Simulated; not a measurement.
One change: `Cl[SiH](Cl)[O][GeH3]` becomes `CO[SiH](Cl)Cl`.

PBE0-D4/def2-TZVP geometries, multiplicity 1. Each molecule was computed in one conformer, which needn't be the lowest.

Scalar relativity is left out up to krypton.

| property | `Cl[SiH](Cl)[O][GeH3]` |
| --- | --- |
| LUMO energy (ωB97M-V/def2-TZVPP) / eV | 1.60 |
| size of the dipole moment (B3LYP/def2-TZVPP) / D | 2.01 |
| HOMO–LUMO gap (B3LYP/def2-TZVPP) / eV | 8.23 |
| HOMO energy (PBE/def2-TZVPP) / eV | -7.51 |
| LUMO energy (B3LYP/def2-TZVPP) / eV | -0.46 |
| HOMO energy (PBE0/def2-TZVPP) / eV | -8.98 |

Question: Give the same properties after the change, and the shifts. (Estimate.)

Answer: Computed: 
| property | `CO[SiH](Cl)Cl` | shift |
| --- | --- | --- |
| LUMO energy (ωB97M-V/def2-TZVPP) / eV | 2.49 | 0.89 |
| size of the dipole moment (B3LYP/def2-TZVPP) / D | 1.38 | -0.63 |
| HOMO–LUMO gap (B3LYP/def2-TZVPP) / eV | 8.99 | 0.76 |
| HOMO energy (PBE/def2-TZVPP) / eV | -7.34 | 0.17 |
| LUMO energy (B3LYP/def2-TZVPP) / eV | 0.37 | 0.83 |
| HOMO energy (PBE0/def2-TZVPP) / eV | -8.89 | 0.09 |

With PBE0 the HOMO rises by 0.09 eV and the LUMO rises by 0.83 eV, so the gap widens by about 0.74 eV. PBE moves the HOMO by 0.17 eV and ωB97M-V by 0.03 eV. Dipoles are sizes alone; their direction can turn.

B3LYP here is the variant with VWN-RPA as its local correlation; programs differ in this.

Positive LUMOs are unbound, so they and the gaps depend on the basis.

Wall times of runs on species here (9 atoms): PBE0-D4/def2-TZVPP single point (2 runs), 3.3 to 4.2 s each; B97M-V/def2-TZVPP single point (2 runs), 8 to 10 s each; wB97M-V/def2-TZVPP single point (2 runs), 12 s each; PBE0-D4/def2-TZVP relaxation (2 runs), 27 to 35 s each; PBE0-D4/def2-TZVP vibrational analysis (2 runs), 2.3 to 2.5 min each. They ran on 4 threads of AMD EPYC 7B13 or Arm Neoverse V1. The hosts were shared with other jobs. The program was a development build.
